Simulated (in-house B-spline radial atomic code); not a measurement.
Configurations of Th IX (Th8+), with energies counted from [Xe] 4f14 5d10 6s2 (6p1/2)2. All numbers are computed (Dirac-Hartree-Fock, average of each configuration as written; Fermi nucleus of rms radius 5.7848 fm) with an all-electron radial atomic-structure program (B-spline basis), not measured. Energies include first-order Breit, QED and recoil terms.

Occupations are held fixed; configurations that lie above the ionisation limit could autoionise.

| configuration | E - E(ref) (eV) | highest orbital | its <r> (bohr) |
| --- | --- | --- | --- |
| [Xe] 4f14 5d10 6s1 (6p1/2)2 (9d3/2)1 | 113.11 | 9d3/2 | 7.432 |
| [Xe] 4f14 (5d3/2)3 (5d5/2)6 6s2 (6p3/2)2 (8p1/2)1 | 177.74 | 8p1/2 | 4.421 |
| [Kr] (4d3/2)4 (4d5/2)5 4f14 5s2 5p6 5d10 6s2 (6p1/2)2 (7f5/2)1 | 751.17 | 7f5/2 | 4.502 |
| [Kr] (4d3/2)4 (4d5/2)5 4f14 5s2 5p6 5d10 6s2 (6p1/2)2 (9p3/2)1 | 759.41 | 9p3/2 | 6.582 |
| [Kr] (4d3/2)3 (4d5/2)6 4f14 5s2 5p6 5d10 6s2 (6p1/2)1 (6p3/2)1 7s1 | 763.03 | 7s1/2 | 2.612 |
| [Kr] (4d3/2)3 (4d5/2)6 4f14 5s2 5p6 5d10 6s2 (6p3/2)2 8s1 | 801.84 | 8s1/2 | 4.113 |

Task: Order these further configurations by energy, lowest first.
A. [Xe] 4f14 5d10 6s2 (6p3/2)2
B. [Kr] (4d3/2)3 (4d5/2)6 4f14 5s2 5p6 5d10 6s2 (6p3/2)2 (10f7/2)1
C. [Xe] 4f14 (5d3/2)3 (5d5/2)6 6s2 (6p1/2)2 (7g7/2)1
D. [Xe] (4f5/2)6 (4f7/2)7 5d10 6s2 (6p1/2)1 (6p3/2)1 (10g7/2)1
E. [Xe] 4f14 (5d3/2)4 (5d5/2)5 (5f7/2)1 6s2 (6p1/2)1 (6p3/2)1

Result: A (20.16 eV), E (102.44 eV), C (173.44 eV), D (440.45 eV), B (832.15 eV).

Task: How far above the reference does [Xe] 4f14 5d10 6s2 (6p3/2)1 (9g9/2)1 lie?

Result: 114.32 eV; its least bound orbital is 9g9/2 with <r> = 11.69 bohr.

Task: How far above the reference does [Xe] 4f14 5d10 6s2 (6p1/2)1 (8g7/2)1 lie?

Result: 99.635 eV; its least bound orbital is 8g7/2 with <r> = 8.966 bohr.

Run times: 14 timed runs behind this took 1.1 to 1.6 s of wall time each (median 1.3 s), on one thread (processor not recorded).
